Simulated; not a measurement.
## Ligand exchange: CH2Br2 + InH2I → CH2BrI + InH2Br

Species: CH2Br2 (dibromomethane) `BrCBr`, singlet; InH2I `[InH2][I]`, singlet; CH2BrI (bromoiodomethane) `BrCI`, singlet; InH2Br `[Br][InH2]`, singlet. The partners trade Br for I: C–Br and In–I bonds give way to C–I and In–Br.

Shapes, held fixed at every level: PBE0-D4/def2-TZVP. Programs: an electronic-structure code. The zero-point and thermal change to 298 K, harmonic and unscaled (PBE0-D4/def2-TZVP), is -0.8 kJ/mol.

| level | kind | ΔH(298 K) (kJ/mol) | less CCSD(T)/def2-TZVPP | core time (sum over the molecules) |
| --- | --- | --- | --- | --- |
| HF/def2-TZVPP | Hartree–Fock | +1.4 | +4.0 | – |
| PBE-D4/def2-TZVPP | GGA | -0.5 | +2.1 | 15 s |
| r2SCAN-D4/def2-TZVPP | meta-GGA | -0.9 | +1.7 | 30 s |
| B3LYP-D4/def2-TZVPP | global hybrid | -2.4 | +0.2 | 25 s |
| r2SCAN0-D4/def2-TZVPP | global hybrid | +0.9 | +3.5 | 30 s |
| wB97X-V/def2-TZVPP | range-separated hybrid | -0.9 | +1.7 | 46 s |
| CCSD/def2-TZVPP | coupled cluster or CI | -1.9 | +0.7 | – |
| CCSD(T)/def2-TZVPP | coupled cluster or CI | -2.6 | 0.0 | 1.9 min |

The highest level, CCSD(T)/def2-TZVPP, gives ΔH(298 K) = -2.6 kJ/mol; the levels span -2.6 to +1.4. That is about zero within the method's error. They disagree on the sign: 2 of 8 are positive. The column of differences is taken from that level and isn't an error. No measured value is set beside it here. For atoms past krypton def2 sets carry core potentials with scalar relativity. Relativity is left out for Br unless named. Correlated rows may include outer-core shells of Br, I, In, which these sets cover unevenly. Core time is wall time times threads, on shared x86 and Arm servers, and rough.

Cost: 28 timed runs behind this (inputs of 4 to 5 atoms) needed 1.1 to 32 s of wall time each (median 2.9 s), on 2 to 4 threads of Arm Neoverse V1 or Intel Xeon Platinum 8259CL (where recorded). Of these: PBE-D4/def2-TZVPP single point (4 runs), 1.1 to 1.6 s each; PBE0-D4/def2-TZVP vibrational analysis (4 runs), 12 to 32 s each. Each time covers all that its run computed. Some hosts were shared, so the times are rough. The program was a development build.
